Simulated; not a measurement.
Sn2+, configuration [Kr] 4d10 5s2.

All-electron calculation, scalar-relativistic Kohn-Sham, MS2 meta-GGA, spin-polarised, spherical densities, finite nucleus; meta-GGA in the generalised Kohn-Sham scheme; Fermi nuclear charge, rms radius 4.6519 fm. Program: a radial shooting solver on a logarithmic mesh with Libxc functionals.

Energy parts (eV):
part                       energy
total                 -168062.377
kinetic                175471.366
electron-nucleus      -405569.619
Hartree                 66501.075
exchange-correlation    -4465.199

Orbitals (lengths in bohr, moments of r in powers of bohr; r(90%) holds 90 % of the orbital's charge):
| orbital | occ. | eigenvalue (eV) | r(90%) |
|---|---|---|---|
| 1s | 2 | -29062.01 | 0.0522 |
| 2s | 2 | -4409.078 | 0.194 |
| 2p | 6 | -3954.855 | 0.178 |
| 3s | 2 | -869.9146 | 0.497 |
| 3p | 6 | -720.3807 | 0.506 |
| 3d | 10 | -492.0267 | 0.496 |
| 4s | 2 | -154.0187 | 1.18 |
| 4p | 6 | -108.8235 | 1.30 |
| 4d | 10 | -43.4656 | 1.69 |
| 5s | 2 | -25.9151 | 3.23 |

The highest occupied level is 5s at -25.915 eV. The electron density at the nucleus is 1.966e+05 e/bohr^3 (large components only).

Time and hardware: the calculation behind this needed 0.16 s of wall time on one thread (processor not recorded).
